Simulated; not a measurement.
Reaction (formal hydrolysis of a B–Al bond): `[CH3][AlH][B](F)[GeH3]` + H₂O → `O[B](F)[GeH3]` + `[CH3][AlH2]`

Calculated with an electronic-structure code (gas phase, PBE0-D4/def2-TZVP geometries, no zero-point term in ΔE). CCSD(T)/CBS is the MP2 limit (def2-TZVPP, def2-QZVPP) plus CCSD(T) − MP2 in def2-TZVPP, frozen cores. This one scheme is used for every species. Functionals use def2-TZVPP. B3LYP here is the variant with VWN-RPA as its local correlation; programs differ in this. For Ge outer-core shells are correlated without core-valence functions, which leaves a few kJ/mol of doubt a bond. Scalar relativity is left out up to krypton. One conformer a species, not always the lowest.

`[CH3][AlH][B](F)[GeH3]`:

Cartesian coordinates in Å:
```
C -1.424 1.129 1.129
Al 0.162 0.116 1.654
B 1.303 -0.862 0.061
F 2.406 -1.544 0.338
Ge 0.707 -0.761 -1.947
H -1.968 1.562 1.970
H -1.149 1.945 0.450
H -2.119 0.495 0.567
H 0.601 0.014 3.184
H 0.595 0.723 -2.362
H -0.720 -1.339 -2.073
H 1.606 -1.478 -2.972
```

H₂O:

Z-matrix (Å, degrees):
```
O
H 1 0.960
H 1 0.960 2 105.1
```

`O[B](F)[GeH3]`:

Z-matrix (Å, degrees):
```
Ge
B 1 2.083
H 1 1.537 2 111.1
H 1 1.537 2 111.2 3 -120.5
H 1 1.542 2 110.4 3 119.7
F 2 1.326 1 119.2 3 60.8
O 2 1.348 1 124.8 3 -119.2
H 7 0.959 2 113.9 1 -0.0
```

`[CH3][AlH2]`:

Z-matrix (Å, degrees):
```
C
Al 1 1.950
H 1 1.093 2 112.5
H 1 1.093 2 112.6 3 123.1
H 1 1.097 2 109.5 3 -118.4
H 2 1.590 1 120.6 3 29.8
H 2 1.590 1 120.6 3 -151.5
```

(1) Is it downhill or uphill in electronic energy at CCSD(T)/CBS, and by how much? (Best estimate.)

(2) What do these levels give: PBE0-D4, B3LYP-D4, ωB97X-V, B3LYP, SCS-MP2/def2-TZVPP, CCSD(T)/def2-TZVPP? (An estimate is asked.)

Largest T1 diagnostic among the species: 0.013.

## Answers

(1) The program gave: Downhill: ΔE = -1.94 eV.

(2) The calculation gave: PBE0-D4 -1.94, B3LYP-D4 -2.02, ωB97X-V -2.02, B3LYP -2.07, SCS-MP2/def2-TZVPP -2.07, CCSD(T)/def2-TZVPP -1.99 eV.

From PBE to PBE0 (25 % exact exchange), in def2-TZVPP and without D4, ΔE moves by −0.05 eV. The D4 term adds +0.05 eV with B3LYP and +0.03 eV with PBE0; it sums over pairs of atoms, weighted by their polarisabilities, and B3LYP, whose exchange is more repulsive, gets the larger term.

Wall times of runs on species here (3 to 12 atoms): PBE0-D4/def2-TZVPP single point (4 runs), 0.2 to 4 s each on 2 to 4 threads; B3LYP-D4/def2-TZVPP single point (4 runs), 0.25 to 6 s each on 2 to 4 threads; PBE0-D4/def2-TZVP relaxation (4 runs), 0.8 to 32 s each on 2 to 4 threads; MP2/def2-QZVPP single point (2 runs), 28 to 37 s each on 2 to 4 threads; CCSD(T)/def2-TZVPP single point (4 runs), 0.3 s to 5.4 min each on 2 to 4 threads; CCSD(T)/def2-QZVPP single point (2 runs), 1.4 s to 6.2 min each on 2 threads. They ran on AMD EPYC 7B13 or Arm Neoverse V1 (where recorded). Some hosts were shared with other jobs. The program was a development build.
